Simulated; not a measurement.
C$_{5}$H$_{5}$, charge +1, singlet, at a GFN2-xTB geometry (a state made from the parent by changing its charge); R2SCAN/def2-TZVP.

The program was given this input:
Input:
```yaml
crystal:
  periodic: [false, false, false]
  atoms:
    - {symbol: C, position_ang: [0.50074537, 0.81819175, -0.32988210]}
    - {symbol: C, position_ang: [-0.70586189, 1.17009358, -0.08873302]}
    - {symbol: C, position_ang: [-1.00965129, -0.27913191, 0.33848979]}
    - {symbol: C, position_ang: [0.26297918, -1.10749204, 0.19311027]}
    - {symbol: C, position_ang: [1.27133515, -0.33588026, -0.26240290]}
    - {symbol: H, position_ang: [-1.35970528, 2.01262902, -0.11341136]}
    - {symbol: H, position_ang: [-1.34874892, -0.27046700, 1.37881688]}
    - {symbol: H, position_ang: [-1.80242205, -0.67186881, -0.30541626]}
    - {symbol: H, position_ang: [0.29282264, -2.15544713, 0.43482971]}
    - {symbol: H, position_ang: [2.30077447, -0.50953277, -0.49831117]}
basis:
  gaussian:
    orbitals: def2-TZVP
hamiltonian:
  xc: r2scan
total_charge: 1
scf: {lower_state_search: full}
```

Output, abridged:

```
Functional definition: r2SCAN
1120 factors; their error is unknown
mean field evaluation 1: about -5238.7020 eV, gradient 7.9e1 eV
mean field evaluation 2: about -5225.8843 eV, gradient 1.1e2 eV
mean field evaluation 4: about -5252.9834 eV, gradient 1.3e1 eV
mean field evaluation 8: about -5253.4480 eV, gradient 2.1e-1 eV
mean field evaluation 16: about -5253.4093 eV, gradient 2.2e-3 eV
mean field -5253.40928184 eV, -193.0592302191 hartree, gradient 7.3e-6 eV, S^2 0.000000; 1 other end points of the search recorded, 0 dependent functions left out
reference -5253.40929260 eV, -193.0592306143 hartree; 17, 17 occupied and 168, 168 virtual orbitals, 1120 factors
Total energy: -5253.40929260 eV, -193.0592306143 hartree
```
